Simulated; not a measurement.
Cn, configuration [Rn] 5f14 6d10 7s2 (a chosen configuration; the ground configuration is not known). Calculated with a radial shooting solver on a logarithmic mesh with Libxc functionals: scalar-relativistic Kohn-Sham, PBEsol, spin-polarised, spherical densities, finite nucleus; Fermi nuclear charge, rms radius 6.07 fm (estimated from 0.836 A^(1/3) + 0.57 fm).

X-ray form factor f0, the Fourier transform of the density (f0(0) = 112):

| sin(theta)/lambda (1/angstrom) | f0 (electrons) |
|---|---|
| 0.05 | 110.605 |
| 0.1 | 106.864 |
| 0.15 | 101.755 |
| 0.2 | 96.189 |
| 0.25 | 90.725 |
| 0.3 | 85.603 |
| 0.4 | 76.564 |
| 0.5 | 68.948 |
| 0.6 | 62.480 |
| 0.8 | 52.197 |
| 1 | 44.584 |
| 1.25 | 37.692 |
| 1.5 | 32.603 |
| 2 | 24.833 |

Run time: the calculation behind this took 0.24 s of wall time on one thread (processor not recorded).
